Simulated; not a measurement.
**Nudged elastic band run: H₈NO₄Ta**

input.yaml

```yaml
crystal:
  periodic: [false, false, false]
  atoms:
    - { symbol: Ta, position_ang: [-0.257655, 0.011979, 0.284582] }
    - { symbol: O, position_ang: [1.56258, -0.628023, 0.011106] }
    - { symbol: H, position_ang: [2.298644, 0.006584, -0.052672] }
    - { symbol: "N", position_ang: [-0.827131, 0.27502, 2.179249] }
    - { symbol: H, position_ang: [-1.253381, -0.447883, 2.764957] }
    - { symbol: H, position_ang: [-0.668628, 1.135206, 2.710988] }
    - { symbol: O, position_ang: [-1.486951, 0.567828, -1.150845] }
    - { symbol: H, position_ang: [-2.194723, -0.049799, -1.406945] }
    - { symbol: O, position_ang: [0.346145, 1.851285, 0.189426] }
    - { symbol: H, position_ang: [-0.070045, 2.616582, -0.246071] }
    - { symbol: O, position_ang: [-1.012199, -1.74933, 0.241475] }
    - { symbol: H, position_ang: [-1.528372, -2.542611, 0.048673] }
    - { symbol: H, position_ang: [3.633366, -2.812483, 1.074564] }
    - { symbol: H, position_ang: [3.072548, -2.338655, 0.827715] }
basis:
  gaussian: { orbitals: def2-SVP }
hamiltonian:
  xc: pbe
  dispersion: d4
neb:
  order_check: false
  images: 7
  f_tol: 0.03
  max_iterations: 60
  final_atoms:
    - { symbol: Ta, position_ang: [-0.44579276, -0.38032622, 0.16390242] }
    - { symbol: O, position_ang: [1.94059076, 0.32558349, 0.24222413] }
    - { symbol: H, position_ang: [1.71312213, 0.13116068, 1.20288344] }
    - { symbol: "N", position_ang: [0.13312804, -0.36610166, 2.15123013] }
    - { symbol: H, position_ang: [0.40228965, -1.18425161, 2.70406785] }
    - { symbol: H, position_ang: [-0.16758201, 0.39146404, 2.77915999] }
    - { symbol: O, position_ang: [-0.21714687, -0.85855276, -1.68445292] }
    - { symbol: H, position_ang: [0.26119615, -1.53118411, -2.19337971] }
    - { symbol: O, position_ang: [-0.44034117, 1.55294302, 0.1209797] }
    - { symbol: H, position_ang: [0.36623524, 2.09672846, 0.04858177] }
    - { symbol: O, position_ang: [-2.24801358, -0.99001283, 0.38357869] }
    - { symbol: H, position_ang: [-2.76488459, -1.0003951, 1.20640667] }
    - { symbol: H, position_ang: [0.61900266, -1.83504284, 0.37344216] }
    - { symbol: H, position_ang: [2.46239436, -0.45631257, -0.02242233] }
  initial_path:
    images:
      - { positions_ang: [[-0.257655, 0.011979, 0.284582], [1.56258, -0.628023, 0.011106], [2.298644, 0.006584, -0.052672], [-0.827131, 0.27502, 2.179249], [-1.253381, -0.447883, 2.764957], [-0.668628, 1.135206, 2.710988], [-1.486951, 0.567828, -1.150845], [-2.194723, -0.049799, -1.406945], [0.346145, 1.851285, 0.189426], [-0.070045, 2.616582, -0.246071], [-1.012199, -1.74933, 0.241475], [-1.528372, -2.542611, 0.048673], [3.633366, -2.812483, 1.074564], [3.072548, -2.338655, 0.827715]] }
      - { positions_ang: [[-0.20527546, 0.01009825, 0.21724786], [1.74720798, -0.50163948, -0.0594086], [2.39969447, -0.1622271, 0.07988247], [-0.56700938, 0.20869169, 2.17427482], [-0.94321025, -0.55068159, 2.75446217], [-0.35953752, 1.07167141, 2.69522287], [-1.1883834, 0.42575739, -1.36060663], [-1.89598546, -0.2064186, -1.61560856], [0.02041132, 1.83979837, 0.17248281], [-0.38141351, 2.4492645, 0.07919772], [-1.0445943, -1.73405469, 0.21929874], [-1.56861123, -2.32393354, 0.28681738], [2.88691364, -2.53753909, 1.05686593], [2.7139911, -2.09308752, 0.77607302]] }
      - { positions_ang: [[-0.15289592, 0.00821749, 0.14991372], [1.93183596, -0.37525596, -0.1299232], [2.50074493, -0.33103819, 0.21243693], [-0.30688776, 0.14236338, 2.16930064], [-0.6330395, -0.65348019, 2.74396733], [-0.05044705, 1.00813682, 2.67945775], [-0.88981579, 0.28368677, -1.57036826], [-1.59724792, -0.3630382, -1.82427212], [-0.30532235, 1.82831175, 0.15553963], [-0.69278202, 2.281947, 0.40446645], [-1.07698961, -1.71877938, 0.19712247], [-1.60885047, -2.10525607, 0.52496177], [2.14046128, -2.26259518, 1.03916785], [2.35543421, -1.84752004, 0.72443103]] }
      - { positions_ang: [[-0.10051638, 0.00633674, 0.08257958], [2.11646395, -0.24887244, -0.20043779], [2.6017954, -0.49984929, 0.3449914], [-0.04676614, 0.07603506, 2.16432647], [-0.32286875, -0.75627878, 2.7334725], [0.25864343, 0.94460223, 2.66369262], [-0.59124819, 0.14161616, -1.7801299], [-1.29851038, -0.51965781, -2.03293567], [-0.63105603, 1.81682512, 0.13859644], [-1.00415053, 2.11462951, 0.72973517], [-1.10938491, -1.70350407, 0.17494621], [-1.6490897, -1.88657861, 0.76310615], [1.39400892, -1.98765127, 1.02146978], [1.99687731, -1.60195256, 0.67278905]] }
      - { positions_ang: [[-0.04813684, 0.00445598, 0.01524544], [2.30109193, -0.12248892, -0.27095239], [2.70284586, -0.66866038, 0.47754587], [0.21335548, 0.00970675, 2.15935229], [-0.012698, -0.85907738, 2.72297767], [0.56773391, 0.88106765, 2.6479275], [-0.29268058, -0.00045445, -1.98989153], [-0.99977284, -0.67627741, -2.24159923], [-0.95678971, 1.8053385, 0.12165326], [-1.31551904, 1.94731201, 1.05500389], [-1.14178021, -1.68822876, 0.15276994], [-1.68932894, -1.66790115, 1.00125053], [0.64755656, -1.71270736, 1.0037717], [1.63832042, -1.35638508, 0.62114707]] }
      - { positions_ang: [[-0.14755082, -0.09173957, 0.05240968], [2.21096664, -0.01047081, -0.14265826], [2.45541493, -0.46870512, 0.65888026], [0.19329862, -0.08424535, 2.15732175], [0.09104891, -0.94037094, 2.71825021], [0.38390493, 0.75866675, 2.68073562], [-0.27379715, -0.21497903, -1.91353188], [-0.68453059, -0.89000408, -2.22954435], [-0.82767757, 1.74223963, 0.12148487], [-0.89508047, 1.98466612, 0.80339836], [-1.41833856, -1.51367478, 0.21047213], [-1.95821785, -1.50102463, 1.05253957], [0.64041809, -1.74329123, 0.84618932], [1.8443389, -1.13136695, 0.46025472]] }
      - { positions_ang: [[-0.2469648, -0.18793512, 0.08957393], [2.12084135, 0.10154729, -0.01436413], [2.207984, -0.26874985, 0.84021466], [0.17324176, -0.17819745, 2.15529121], [0.19479582, -1.02166449, 2.71352276], [0.20007595, 0.63626584, 2.71354374], [-0.25491373, -0.42950361, -1.83717223], [-0.36928835, -1.10373076, -2.21748947], [-0.69856544, 1.67914076, 0.12131648], [-0.4746419, 2.02202023, 0.55179283], [-1.6948969, -1.3391208, 0.26817432], [-2.22710676, -1.33414812, 1.1038286], [0.63327961, -1.7738751, 0.68860693], [2.05035739, -0.90634883, 0.29936237]] }
      - { positions_ang: [[-0.34637878, -0.28413067, 0.12673818], [2.03071605, 0.21356539, 0.11393], [1.96055307, -0.06879459, 1.02154905], [0.1531849, -0.27214955, 2.15326067], [0.29854273, -1.10295805, 2.70879531], [0.01624697, 0.51386494, 2.74635187], [-0.2360303, -0.64402818, -1.76081257], [-0.0540461, -1.31745743, -2.20543459], [-0.56945331, 1.61604189, 0.12114809], [-0.05420333, 2.05937435, 0.3001873], [-1.97145524, -1.16456681, 0.32587651], [-2.49599568, -1.16727161, 1.15511764], [0.62614114, -1.80445897, 0.53102454], [2.25637587, -0.6813307, 0.13847002]] }
      - { positions_ang: [[-0.44579276, -0.38032622, 0.16390242], [1.94059076, 0.32558349, 0.24222413], [1.71312213, 0.13116068, 1.20288344], [0.13312804, -0.36610166, 2.15123013], [0.40228965, -1.18425161, 2.70406785], [-0.16758201, 0.39146404, 2.77915999], [-0.21714687, -0.85855276, -1.68445292], [0.26119615, -1.53118411, -2.19337971], [-0.44034117, 1.55294302, 0.1209797], [0.36623524, 2.09672846, 0.04858177], [-2.24801358, -0.99001283, 0.38357869], [-2.76488459, -1.0003951, 1.20640667], [0.61900266, -1.83504284, 0.37344216], [2.46239436, -0.45631257, -0.02242233]] }
```

Command:

```bash
$ dft run input.yaml --threads 4 --pin off --max-ram 5120MiB --backend cpu --events-out ev --progress --plain --runs-dir out
```

Output, in part (warnings, iteration lines):

```
WARN: NEB end point (image 0): max|allowed force component| = 9.636e-2 eV/Å (the criterion of neb.relax_end_points is 1.000e-2). That is over neb.f_tol: it is no minimum, so the barrier can be far off. Relax it first
NEB end point (image 8): max|allowed force component| = 2.218e-2 eV/Å (the criterion of neb.relax_end_points is 1.000e-2)
NEB iter   1: max|band force component| = 6.293e1 eV/Å  barrier→ = 17.0981 eV  barrier← = 16.4530 eV  Δτ_max = 0.2000 Å  (305 SCF iters)
NEB iter   2: max|band force component| = 1.172e1 eV/Å  barrier→ = 3.5775 eV  barrier← = 2.9324 eV  Δτ_max = 0.2000 Å  (273 SCF iters)
NEB iter   3: max|band force component| = 7.871e0 eV/Å  barrier→ = 2.1267 eV  barrier← = 1.4815 eV  Δτ_max = 0.2000 Å  (255 SCF iters)
NEB iter   4: max|band force component| = 3.000e0 eV/Å  barrier→ = 1.4449 eV  barrier← = 0.7997 eV  Δτ_max = 0.2000 Å  (252 SCF iters)
NEB iter   5: max|band force component| = 1.501e0 eV/Å  barrier→ = 1.3101 eV  barrier← = 0.6649 eV  Δτ_max = 0.1996 Å  (258 SCF iters)
NEB iter   6: max|band force component| = 1.153e0 eV/Å  barrier→ = 1.2021 eV  barrier← = 0.5570 eV  Δτ_max = 0.2000 Å  (238 SCF iters)
NEB iter   7: max|band force component| = 4.415e0 eV/Å  barrier→ = 1.4445 eV  barrier← = 0.7994 eV  Δτ_max = 0.1011 Å  (241 SCF iters)
NEB iter   8: max|band force component| = 2.651e0 eV/Å  barrier→ = 1.1966 eV  barrier← = 0.5515 eV  Δτ_max = 0.1013 Å  (244 SCF iters)
NEB iter   9: max|band force component| = 6.386e-1 eV/Å  barrier→ = 1.1907 eV  barrier← = 0.5456 eV  Δτ_max = 0.2000 Å  (230 SCF iters)
NEB iter  10: max|band force component| = 4.868e-1 eV/Å  barrier→ = 1.2189 eV  barrier← = 0.5737 eV  CI = image 6  Δτ_max = 0.2000 Å  (232 SCF iters)
NEB iter  11: max|band force component| = 1.028e0 eV/Å  barrier→ = 1.4097 eV  barrier← = 0.7646 eV  CI = image 6  Δτ_max = 0.1005 Å  (237 SCF iters)
NEB iter  12: max|band force component| = 8.559e-1 eV/Å  barrier→ = 1.3318 eV  barrier← = 0.6867 eV  CI = image 6  Δτ_max = 0.2000 Å  (219 SCF iters)
NEB iter  13: max|band force component| = 4.231e-1 eV/Å  barrier→ = 1.3536 eV  barrier← = 0.7085 eV  CI = image 6  Δτ_max = 0.1452 Å  (244 SCF iters)
NEB iter  14: max|band force component| = 3.975e-1 eV/Å  barrier→ = 1.3322 eV  barrier← = 0.6870 eV  CI = image 6  Δτ_max = 0.0728 Å  (226 SCF iters)
NEB iter  15: max|band force component| = 2.668e-1 eV/Å  barrier→ = 1.3130 eV  barrier← = 0.6679 eV  CI = image 6  Δτ_max = 0.0733 Å  (217 SCF iters)
NEB iter  16: max|band force component| = 3.120e-1 eV/Å  barrier→ = 1.2990 eV  barrier← = 0.6539 eV  CI = image 6  Δτ_max = 0.0366 Å  (228 SCF iters)
NEB iter  17: max|band force component| = 1.452e-1 eV/Å  barrier→ = 1.2878 eV  barrier← = 0.6427 eV  CI = image 6  Δτ_max = 0.0735 Å  (223 SCF iters)
NEB iter  18: max|band force component| = 1.577e-1 eV/Å  barrier→ = 1.2715 eV  barrier← = 0.6263 eV  CI = image 6  Δτ_max = 0.0365 Å  (233 SCF iters)
NEB iter  19: max|band force component| = 1.287e-1 eV/Å  barrier→ = 1.2643 eV  barrier← = 0.6191 eV  CI = image 6  Δτ_max = 0.0366 Å  (223 SCF iters)
NEB iter  20: max|band force component| = 1.141e-1 eV/Å  barrier→ = 1.2579 eV  barrier← = 0.6128 eV  CI = image 6  Δτ_max = 0.0729 Å  (224 SCF iters)
NEB iter  21: max|band force component| = 1.097e-1 eV/Å  barrier→ = 1.2461 eV  barrier← = 0.6009 eV  CI = image 6  Δτ_max = 0.0727 Å  (221 SCF iters)
NEB iter  22: max|band force component| = 1.816e-1 eV/Å  barrier→ = 1.2354 eV  barrier← = 0.5903 eV  CI = image 6  Δτ_max = 0.0369 Å  (219 SCF iters)
NEB iter  23: max|band force component| = 9.948e-2 eV/Å  barrier→ = 1.2305 eV  barrier← = 0.5854 eV  CI = image 6  Δτ_max = 0.0746 Å  (223 SCF iters)
NEB iter  24: max|band force component| = 1.062e-1 eV/Å  barrier→ = 1.2215 eV  barrier← = 0.5763 eV  CI = image 6  Δτ_max = 0.0369 Å  (219 SCF iters)
NEB iter  25: max|band force component| = 1.014e-1 eV/Å  barrier→ = 1.2171 eV  barrier← = 0.5720 eV  CI = image 6  Δτ_max = 0.0369 Å  (226 SCF iters)
NEB iter  26: max|band force component| = 9.936e-2 eV/Å  barrier→ = 1.2132 eV  barrier← = 0.5681 eV  CI = image 6  Δτ_max = 0.0369 Å  (229 SCF iters)
NEB iter  27: max|band force component| = 9.639e-2 eV/Å  barrier→ = 1.2095 eV  barrier← = 0.5644 eV  CI = image 6  Δτ_max = 0.0369 Å  (228 SCF iters)
NEB iter  28: max|band force component| = 9.875e-2 eV/Å  barrier→ = 1.2059 eV  barrier← = 0.5608 eV  CI = image 6  Δτ_max = 0.0183 Å  (229 SCF iters)
NEB iter  29: max|band force component| = 8.786e-2 eV/Å  barrier→ = 1.2042 eV  barrier← = 0.5591 eV  CI = image 6  Δτ_max = 0.0369 Å  (229 SCF iters)
NEB iter  30: max|band force component| = 8.548e-2 eV/Å  barrier→ = 1.2007 eV  barrier← = 0.5556 eV  CI = image 6  Δτ_max = 0.0369 Å  (225 SCF iters)
NEB iter  31: max|band force component| = 1.584e-1 eV/Å  barrier→ = 1.1974 eV  barrier← = 0.5523 eV  CI = image 6  Δτ_max = 0.0183 Å  (226 SCF iters)
NEB iter  32: max|band force component| = 1.027e-1 eV/Å  barrier→ = 1.1958 eV  barrier← = 0.5506 eV  CI = image 6  Δτ_max = 0.0183 Å  (227 SCF iters)
NEB iter  33: max|band force component| = 9.935e-2 eV/Å  barrier→ = 1.1942 eV  barrier← = 0.5490 eV  CI = image 6  Δτ_max = 0.0183 Å  (229 SCF iters)
NEB iter  34: max|band force component| = 7.957e-2 eV/Å  barrier→ = 1.1927 eV  barrier← = 0.5475 eV  CI = image 6  Δτ_max = 0.0367 Å  (229 SCF iters)
NEB iter  35: max|band force component| = 1.415e-1 eV/Å  barrier→ = 1.1896 eV  barrier← = 0.5445 eV  CI = image 6  Δτ_max = 0.0183 Å  (226 SCF iters)
NEB iter  36: max|band force component| = 8.275e-2 eV/Å  barrier→ = 1.1882 eV  barrier← = 0.5431 eV  CI = image 6  Δτ_max = 0.0367 Å  (232 SCF iters)
NEB iter  37: max|band force component| = 8.862e-2 eV/Å  barrier→ = 1.1854 eV  barrier← = 0.5403 eV  CI = image 6  Δτ_max = 0.0741 Å  (227 SCF iters)
NEB iter  38: max|band force component| = 8.803e-2 eV/Å  barrier→ = 1.1804 eV  barrier← = 0.5353 eV  CI = image 6  Δτ_max = 0.1511 Å  (229 SCF iters)
NEB iter  39: max|band force component| = 1.692e-1 eV/Å  barrier→ = 1.1717 eV  barrier← = 0.5266 eV  CI = image 6  Δτ_max = 0.0740 Å  (230 SCF iters)
NEB iter  40: max|band force component| = 1.949e-1 eV/Å  barrier→ = 1.1678 eV  barrier← = 0.5227 eV  CI = image 6  Δτ_max = 0.0365 Å  (220 SCF iters)
NEB iter  41: max|band force component| = 8.851e-2 eV/Å  barrier→ = 1.1662 eV  barrier← = 0.5211 eV  CI = image 6  Δτ_max = 0.0731 Å  (227 SCF iters)
NEB iter  42: max|band force component| = 6.289e-2 eV/Å  barrier→ = 1.1642 eV  barrier← = 0.5191 eV  CI = image 6  Δτ_max = 0.0730 Å  (221 SCF iters)
NEB iter  43: max|band force component| = 5.975e-2 eV/Å  barrier→ = 1.1622 eV  barrier← = 0.5170 eV  CI = image 6  Δτ_max = 0.0726 Å  (224 SCF iters)
NEB iter  44: max|band force component| = 8.143e-2 eV/Å  barrier→ = 1.1605 eV  barrier← = 0.5154 eV  CI = image 6  Δτ_max = 0.0363 Å  (224 SCF iters)
NEB iter  45: max|band force component| = 8.828e-2 eV/Å  barrier→ = 1.1598 eV  barrier← = 0.5147 eV  CI = image 6  Δτ_max = 0.0182 Å  (227 SCF iters)
NEB iter  46: max|band force component| = 7.279e-2 eV/Å  barrier→ = 1.1592 eV  barrier← = 0.5141 eV  CI = image 6  Δτ_max = 0.0366 Å  (229 SCF iters)
NEB iter  47: max|band force component| = 7.134e-2 eV/Å  barrier→ = 1.1585 eV  barrier← = 0.5134 eV  CI = image 6  Δτ_max = 0.0365 Å  (228 SCF iters)
NEB iter  48: max|band force component| = 6.956e-2 eV/Å  barrier→ = 1.1580 eV  barrier← = 0.5128 eV  CI = image 6  Δτ_max = 0.0364 Å  (223 SCF iters)
NEB iter  49: max|band force component| = 6.973e-2 eV/Å  barrier→ = 1.1576 eV  barrier← = 0.5124 eV  CI = image 6  Δτ_max = 0.0728 Å  (225 SCF iters)
NEB iter  50: max|band force component| = 2.068e-1 eV/Å  barrier→ = 1.1574 eV  barrier← = 0.5122 eV  CI = image 6  Δτ_max = 0.0364 Å  (222 SCF iters)
NEB iter  51: max|band force component| = 6.766e-2 eV/Å  barrier→ = 1.1569 eV  barrier← = 0.5118 eV  CI = image 6  Δτ_max = 0.0728 Å  (224 SCF iters)
NEB iter  52: max|band force component| = 5.507e-1 eV/Å  barrier→ = 1.1567 eV  barrier← = 0.5116 eV  CI = image 6  Δτ_max = 0.0367 Å  (227 SCF iters)
NEB iter  53: max|band force component| = 6.494e-2 eV/Å  barrier→ = 1.1566 eV  barrier← = 0.5114 eV  CI = image 6  Δτ_max = 0.0727 Å  (224 SCF iters)
NEB iter  54: max|band force component| = 1.591e-1 eV/Å  barrier→ = 1.1559 eV  barrier← = 0.5107 eV  CI = image 6  Δτ_max = 0.0364 Å  (228 SCF iters)
NEB iter  55: max|band force component| = 5.444e-2 eV/Å  barrier→ = 1.1556 eV  barrier← = 0.5104 eV  CI = image 6  Δτ_max = 0.0725 Å  (223 SCF iters)
NEB iter  56: max|band force component| = 1.492e-1 eV/Å  barrier→ = 1.1551 eV  barrier← = 0.5099 eV  CI = image 6  Δτ_max = 0.0365 Å  (222 SCF iters)
NEB iter  57: max|band force component| = 5.865e-2 eV/Å  barrier→ = 1.1538 eV  barrier← = 0.5087 eV  CI = image 6  Δτ_max = 0.0727 Å  (228 SCF iters)
NEB iter  58: max|band force component| = 3.128e-1 eV/Å  barrier→ = 1.1508 eV  barrier← = 0.5056 eV  CI = image 6  Δτ_max = 0.0364 Å  (230 SCF iters)
NEB iter  59: max|band force component| = 1.195e-1 eV/Å  barrier→ = 1.1494 eV  barrier← = 0.5042 eV  CI = image 6  Δτ_max = 0.0729 Å  (224 SCF iters)
NEB iter  60: max|band force component| = 3.051e-1 eV/Å  barrier→ = 1.1472 eV  barrier← = 0.5021 eV  CI = image 6  Δτ_max = 0.0365 Å  (226 SCF iters)
Error: NEB band did not converge after 60 iterations: max|band force component| = 3.05e-1 eV/Å (threshold 3.0e-2); raise `neb.max_iterations` in a new run, which can start from the last band evaluated (`neb.initial_path`, with `crystal.atoms` and `neb.final_atoms` set to its first and last images), …
```

The run ended unconverged. The band didn't meet its force threshold, so its energies are provisional: the largest band force was still 0.31 eV/Å, and over the last iterations the top stayed at 1.15 eV. Neighbouring images lie up to 2.3 Å apart, so the band is torn or far too coarse. The end points aren't both relaxed to the band's threshold either. The orbitals stay closed-shell, which can raise the energy where a bond breaks towards radicals; this wasn't checked here.

Final band (atoms are numbered from 1 in the order of the input):

| image | path coordinate (Å) | energy (eV) | H13–H14 (Å) | Ta1–H13 (Å) | O2–H14 (Å) |
| --- | --- | --- | --- | --- | --- |
| 0 | 0.00 | 0.00 | 0.77 | 4.87 | 2.42 |
| 1 | 2.25 | 0.03 | 0.77 | 4.28 | 2.47 |
| 2 | 4.49 | 0.14 | 0.77 | 3.49 | 3.54 |
| 3 | 6.74 | 0.19 | 0.77 | 3.16 | 3.57 |
| 4 | 8.99 | 0.04 | 0.77 | 3.29 | 4.21 |
| 5 | 11.24 | 0.23 | 0.77 | 2.99 | 2.39 |
| 6 | 13.50 | 1.15 | 1.02 | 2.04 | 1.28 |
| 7 | 14.84 | 0.80 | 1.66 | 1.84 | 0.99 |
| 8 | 16.20 | 0.65 | 2.34 | 1.81 | 0.98 |

Run time: 13 min on 4 threads of Arm Neoverse V2, with other jobs on the host, peak memory 0.21 GiB.
